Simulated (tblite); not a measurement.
Species: C₁₃H₉NS.
Geometry (GFN2-xTB, Å), atoms numbered from 1 in this order:
```
atom  x, y, z in Å
S1    -4.6958   -1.8191    0.7783
C2    -3.0678   -1.8325    0.8915
C3    -2.1922   -0.8302    0.3662
C4    -2.7324    0.3113   -0.3227
C5    -1.8224    1.1811   -0.7909
C6    -0.4115    1.0226   -0.6183
C7     0.1278   -0.0455    0.0402
N8     1.4915   -0.2448    0.2234
C9     2.0899   -0.9798    1.2107
C10    3.4415   -0.9077    1.0484
C11    3.6845   -0.1048   -0.0891
C12    2.4716    0.2933   -0.5660
C13   -0.8240   -0.9832    0.5271
C14   -0.2168    2.3184   -1.3431
C15   -1.5429    2.4732   -1.5116
H16   -2.5982   -2.6682    1.4040
H17   -3.8007    0.4071   -0.4300
H18    1.5192   -1.4685    1.9747
H19    4.1809   -1.3737    1.6688
H20    4.6431    0.1457   -0.4979
H21    2.2257    0.8890   -1.4215
H22   -0.4604   -1.8668    1.0307
H23    0.6521    2.8926   -1.5998
H24   -2.1743    3.2103   -1.9657
```

Method: GFN2-xTB as coded in tblite; computed harmonic values from a numerical Hessian at the method's own geometry, unscaled. This tight-binding method is rough: wavenumbers can miss measured ones by several per cent, in bad cases by 10 to 20. One conformer, not necessarily the lowest.

Harmonic wavenumbers (cm⁻¹): 47.0, 61.4, 90.2, 102.5, 154.2, 165.6, 231.2, 271.3, 278.2, 301.2, 333.6, 376.9, 515.4, 533.6, 561.1, 567.7, 578.4, 597.5, 649.1, 693.2, 756.2, 771.1, 775.3, 789.6, 799.0, 822.4, 828.8, 835.5, 843.8, 844.5, 867.3, 870.2, 933.2, 975.1, 1020.2, 1046.5, 1057.9, 1084.2, 1093.0, 1096.9, 1122.3, 1169.2, 1198.2, 1205.2, 1211.6, 1269.7, 1323.3, 1361.2, 1380.9, 1398.9, 1438.2, 1463.3, 1479.0, 1556.0, 1562.9, 1628.2, 1701.0, 2971.8, 3087.7, 3108.0, 3141.8, 3163.0, 3163.3, 3168.4, 3177.5, 3184.6.

A = 1009, B = 329.5, C = 250.6 MHz; mass 211.046 u (most abundant isotopes); point group C1, symmetry number 1.

Problem. Zero-point energy?

Solution. ½Σν̃ = 38428 cm⁻¹ = 109.87 kcal/mol.

Problem. What is S at 200 K and 1 bar for an ideal gas of classical rigid rotors and harmonic oscillators?

Solution. Translation 39.99, rotation 31.43, vibration 23.84: S = 95.3 cal/(mol K).

Problem. And Cp and H(200 K) − H(0)?

Solution. Cp = 34.94 cal/(mol K), of which vibrations give 27.00 (their classical limit is 66 R = 131.2); H(200 K) − H(0) = 4.21 kcal/mol without the zero-point energy, 2.62 from vibrations.

Problem. Blend soft modes into free rotors: weight 1/[1 + (100 cm⁻¹/ν̃)⁴] for the oscillator and the rest for a rotor with moment μB/(μ + B), μ = h/(8π²ν), B = 10⁻⁴⁴ kg m². What vibrational entropy results?

Solution. 22.15 cal/(mol K) in place of 23.84, which changes −T·S at 200 K by +0.34 kcal/mol.

Problem. Which modes carry the vibrational entropy at 200 K?

Solution. 47.0 cm⁻¹: 4.15; 61.4 cm⁻¹: 3.63; 90.2 cm⁻¹: 2.88; 102.5 cm⁻¹: 2.64; 154.2 cm⁻¹: 1.88; 165.6 cm⁻¹: 1.75 cal/(mol K); the other 60 give 6.91 together.

Hindered rotation and anharmonicity are outside this model. Other conformers, if any are populated, would add a mixing term that is left out. The structure is chiral; the term R ln 2 for an equal mix with its mirror image is left out.

The run took 1.5 s on one thread, Arm Neoverse V2 (aarch64), shared host with 192 logical CPUs at a one-minute load of 36. This covers the Hessian and the dipole derivatives.
